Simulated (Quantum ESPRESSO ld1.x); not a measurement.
The numbers below are computed, except where a source is named.
The neptunium ion Np72+, 21 electrons, occupied as [Ar] 3d3.

Code: ld1.x of Quantum ESPRESSO 7.5. Model: Dirac Kohn-Sham, LDA (Slater exchange, Perdew-Zunger correlation), spin-unpolarised, spherical densities, point nucleus; open shells are shared between the two j in proportion to 2j + 1.

Energy parts (Ry):
| part | energy |
|---|---|
| total | -45887.58 |
| kinetic | 58917.63 |
| electron-nucleus | -109257.28 |
| Hartree | 4961.45 |
| exchange-correlation | -509.39 |

Orbitals (lengths in bohr, moments of r in powers of bohr):
orbital,occ.,eigenvalue (Ry),<r>
1s1/2,2,-9166.19,0.01342
2s1/2,2,-2057.55,0.05525
2p1/2,2,-2003.22,0.04467
2p3/2,4,-1702.82,0.05484
3s1/2,2,-789.487,0.1382
3p1/2,2,-768.017,0.1290
3p3/2,4,-690.110,0.1450
3d3/2,1.2,-661.185,0.1236
3d5/2,1.8,-644.615,0.1283

The highest occupied level is 3d5/2 at -8770.4 eV. For comparison, the ionisation energy in NIST's Atomic Spectra Database is 9070 eV (theoretical). In exact Kohn-Sham theory the highest level is minus the ionisation energy; the functional's error, spin-orbit coupling or QED terms that a run lacks, the filling of open shells and the uncertainty of a tabulated value can all part the two. Summed over all electrons, <r^2> = 0.2635 bohr^2, which gives a Langevin (diamagnetic) susceptibility term of -0.209 x 10^-6 cm^3/mol.

Beside tabulated values, note that spin-unpolarised runs miss the spin-polarisation part of the exchange energy of open shells.

Cost: the run behind this took 0.88 s (wall time) on one thread (processor not recorded).
